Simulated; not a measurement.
Species: Fe3+. Configuration: [Ar] 3d5. Calculated with a radial shooting solver on a logarithmic mesh with Libxc functionals: non-relativistic Kohn-Sham, PBEsol, spin-unpolarised, spherical densities, point nucleus.

Normalised radial functions P(r) = r R(r), r in bohr:

```
   r/bohr * 2p (the largest magnitude, 2, reaches the edge; | marks zero)
 0.004897 *
 0.007306 |*
   0.0109 |*
  0.01626 |  *
  0.02426 |     *
  0.03618 |           *
  0.05355 |                    *
  0.07989 |                                 *
   0.1192 |                                               *
   0.1778 |                                                      *
   0.2652 |                                               *
   0.3957 |                           *
   0.5903 |        *
   0.8736 |*
    1.303 *
    1.944 *
      2.9 *
    4.327 *
    6.455 *
```

2p: eigenvalue -733.42 eV, 0 radial nodes, <r> = 0.237 bohr, 90 % of the charge inside 0.388 bohr.

Cost: the run behind this took 0.05 s on one thread (processor not recorded).
